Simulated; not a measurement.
Charge is removed step by step from the 4p down level of the molybdenum ion Mo+, starting from [Ar] 3d10 4s2 4p(up 3, down 3) 4d5. Code: a radial shooting solver on a logarithmic mesh with Libxc functionals. Model: scalar-relativistic Kohn-Sham, PBEsol, spin-polarised, spherical densities, point nucleus; open shells are filled with parallel spins first (spin-orbit coupling, left out, can overturn this in heavy ions). At the starting occupation the eigenvalue is -43.114 eV. Estimate the energy to remove one whole electron from this level, the eigenvalue at the end, and how far E(n) bends from a straight line.

Answer. Delta-SCF 48.959 eV; final eigenvalue -55.170 eV; the deviation from the straight line is -1.510 eV at 0.5 electron removed, the largest on the grid computed. Slater's transition state (half an electron removed) gives 48.899 eV. Integrating minus the eigenvalue over the occupation (Janak's theorem) gives 48.979 eV. In this scalar-relativistic scheme the density is built from large components alone, so the theorem holds only approximately. The mean slope of the eigenvalue, de/dn, is 12.1 eV per electron.

Time and hardware: 9 timed runs behind this needed 0.21 to 0.28 s of wall time each (median 0.21 s), on one thread (processor not recorded).
